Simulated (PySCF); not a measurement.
trichloroethylene (C$_{2}$HCl$_{3}$), singlet, geometry from GFN2-xTB; PySCF with HF/pcseg-1.

This input is right and runs as meant.

PySCF was given this input:
```python
from pyscf import gto, scf

mol = gto.M(
    atom='''
Cl    2.164304    0.650631   -0.024884
C     0.968681   -0.568927   -0.034553
C    -0.332364   -0.292371   -0.001418
Cl   -0.967282    1.297247    0.054353
Cl   -1.500229   -1.550861   -0.012694
H     1.336608   -1.581513   -0.069361
''',
    basis='pcseg-1',
    charge=0,
    spin=0,
    verbose=4,
)

mf = scf.RHF(mol)
mf.kernel()
mf.analyze()
```

It converges to -1454.64340 Eh.

Edit:
```diff
     charge=0,
-    spin=0,
+    spin=2,
 )
-mf = scf.RHF(mol)
+mf = scf.UHF(mol)
 mf.kernel()
```

Problem. What does the program do after this edit?

Solution. The spin was typed as 2, another state of the same parity. The run ends without an error, but with the wrong result: -1454.42140 Eh against -1454.64340 Eh for the correct input (139.3 kcal/mol). Signs: electrons (alpha, beta) 33, 31 in place of 32, 32; <S^2> 2.02 in place of 0.00. This is the triplet that UHF reached from its default guess at the singlet's geometry, probably not the lowest one, so the difference should not be read as the singlet–triplet gap.

Edit:
```diff
     spin=0,
+    max_memory=4,
 )
```

Problem. What happens when this is run?

Solution. max_memory was typed in GB, but PySCF reads MB. The program accepts it and gives the same energy as the correct input, -1454.64340 Eh, so here the slip leaves the result unchanged, but it costs time: roughly 11 s in place of 2 s on shared cores.

Edit:
```diff
     atom='''
-Cl    2.164304    0.650631   -0.024884
-C     0.968681   -0.568927   -0.034553
-C    -0.332364   -0.292371   -0.001418
-Cl   -0.967282    1.297247    0.054353
-Cl   -1.500229   -1.550861   -0.012694
-H     1.336608   -1.581513   -0.069361
+Cl    2.16430428    0.65063115   -0.02488394
+C     0,96868077   -0.56892736   -0.03455329
+C    -0.33236363   -0.29237070   -0.00141803
+Cl   -0.96728152    1.29724732    0.05435331
+Cl   -1.50022928   -1.55086072   -0.01269355
+H     1.33660808   -1.58151327   -0.06936094
 ''',
```

Problem. What does the program do after this edit?

Solution. A coordinate of atom 2 has a decimal comma. The run ends without an error, but with the wrong result: -1454.09275 Eh against -1454.64340 Eh for the correct input (345.5 kcal/mol). Signs: nuclear repulsion 230.42 Eh in place of 319.66 Eh.

Edit:
```diff
 mf = scf.RHF(mol)
+mf.max_cycles = 200
+mf.conv_tol = 1e-2
 mf.kernel()
```

Problem. What happens when this is run?

Solution. mf.max_cycles is no attribute (max_cycle is), and conv_tol is loose. The run ends without an error and gives nearly the same energy, 62.0 µEh from the correct input's -1454.64340 Eh.
